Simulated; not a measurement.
The astatine anion At-, [Rn], held by a Watson sphere: a shell of charge +1 at radius R that stands for the Madelung well of a crystal (potential energy -1/R inside, -1/r outside, in hartree with lengths in bohr). Calculated with a radial shooting solver on a logarithmic mesh with Libxc functionals: scalar-relativistic Kohn-Sham, LDA (Slater exchange, Perdew-Wang correlation), spin-polarised, spherical densities, point nucleus. Response by self-consistent Sternheimer equations with the Hartree and adiabatic LDA kernel, the relativistic mass of each level held fixed and spin-orbit coupling left out. The sphere does not respond.

R (bohr)  e(5d) (eV)  e(6s) (eV)  e(6p) (eV)  <r> 6p (bohr)  sum of <r^2> (bohr^2)  X-ray form factor at sin(theta)/lambda = 0.2 1/angstrom  alpha (bohr^3)
2.93         -38.982     -19.498      -7.124          2.668                  85.89                                                   71.516           47.05
3.09         -38.834     -19.306      -6.980          2.687                  86.65                                                   71.504           48.97
3.37         -38.591     -18.992      -6.719          2.717                  87.90                                                   71.491           52.48
4.06         -38.030     -18.305      -6.074          2.774                  90.44                                                   71.481           61.27
4.73         -37.515     -17.727      -5.493          2.811                  92.22                                                   71.483           69.27
5.41         -37.035     -17.215      -4.970          2.834                  93.47                                                   71.487           76.33
5.96         -36.685     -16.852      -4.599          2.847                  94.18                                                   71.489           81.12
6.25         -36.514     -16.677      -4.420          2.852                  94.46                                                   71.490           83.30
6.37         -36.446     -16.608      -4.350          2.853                  94.57                                                   71.490           84.14

Run times: 9 timed runs behind this took 0.55 to 0.57 s of wall time each (median 0.55 s), on one thread (processor not recorded).
